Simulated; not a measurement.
Gas-phase electronic energies from the program, PBE0-D4/def2-TZVP geometries. CBS: MP2 limit from def2 TZ/QZ plus the TZ coupled-cluster correction, frozen cores. One conformer a species, not always the lowest.

Consider the formal exchange of groups at the Si–C bond: `NC(N)([SiH3])S` + `O=CO[SiH2]F` → `O=C([SiH3])O[SiH2]F` + `NC(N)S`.

`NC(N)([SiH3])S`:

Cartesian coordinates in Å:
```
N 0.755 -1.399 0.455
C 0.021 -0.179 0.287
N 0.399 0.745 1.308
Si 0.389 0.536 -1.437
S -1.834 -0.620 0.310
H 0.495 -2.088 -0.239
H 0.601 -1.804 1.373
H -0.070 1.634 1.197
H 0.163 0.391 2.230
H 0.095 -0.511 -2.447
H 1.808 0.962 -1.544
H -0.498 1.712 -1.649
H -2.325 0.621 0.155
```

`O=CO[SiH2]F`:

Z-matrix (Å, degrees):
```
Si
F 1 1.586
O 1 1.674 2 109.4
H 1 1.473 2 108.5 3 -112.8
H 1 1.473 2 109.6 3 121.9
C 3 1.341 1 121.0 2 70.9
O 6 1.193 3 124.5 1 -2.6
H 6 1.099 3 110.8 1 177.4
```

`O=C([SiH3])O[SiH2]F`:

```xyz
11

O    -1.016   -1.202    0.036
C    -0.019   -0.536    0.180
Si    1.611   -1.133    1.005
O     0.023    0.735   -0.249
Si   -1.397    1.286   -0.978
F    -1.030    2.784   -1.365
H     2.703   -1.000    0.012
H     1.422   -2.541    1.415
H     1.876   -0.261    2.174
H    -2.504    1.322   -0.008
H    -1.668    0.547   -2.223
```

`NC(N)S`:

```xyz
10

N    -0.132    0.247   -1.162
C     0.217    0.269    0.231
N     1.146   -0.753    0.620
S    -1.190    0.045    1.415
H    -0.644    1.077   -1.437
H    -0.700   -0.563   -1.383
H     0.664    1.242    0.442
H     0.732   -1.671    0.506
H     1.968   -0.702    0.029
H    -2.062    0.809    0.740
```

```csv
species,HF/def2-QZVPP energy (Eh)
`NC(N)([SiH3])S`,-837.97572
`O=CO[SiH2]F`,-577.99814
`O=C([SiH3])O[SiH2]F`,-868.10829
`NC(N)S`,-547.87259
```

(1) Work out ΔE.

Largest T1 diagnostic among the species: 0.015.

Answers

(1) ΔE = (-868.10829) + (-547.87259) − (-837.97572) − (-577.99814) = -0.00702 Eh = -18.4 kJ/mol. CCSD(T)/CBS gives -9.7 kJ/mol.

In def2-TZVPP, CCSD(T) changes the Hartree–Fock value by +8.4 kJ/mol (the triples alone add +1.7 kJ/mol) and MP2 changes it by +12.9 kJ/mol. The D4 term adds +8.0 kJ/mol with B3LYP and +4.2 kJ/mol with PBE0; it sums over pairs of atoms, weighted by their polarisabilities, and B3LYP, whose exchange is more repulsive, gets the larger term.

B3LYP here is the variant with VWN-RPA as its local correlation; programs differ in this.

Wall times of runs on species here (8 to 13 atoms): PBE0-D4/def2-TZVPP single point (4 runs), 2.6 to 4.3 s each on 2 to 4 threads; MP2/def2-QZVPP single point (4 runs), 16 to 44 s each on 2 to 4 threads; PBE0-D4/def2-TZVP relaxation (4 runs), 28 to 43 s each on 2 to 4 threads; PBE0-D4/def2-TZVP vibrational analysis (2 runs), 1.7 to 2.5 min each on 2 threads; CCSD(T)/def2-TZVPP single point (4 runs), 96 s to 5.2 min each on 2 to 4 threads. They ran on various AMD EPYC and Arm Neoverse processors. The hosts were shared, and the program was a development build.
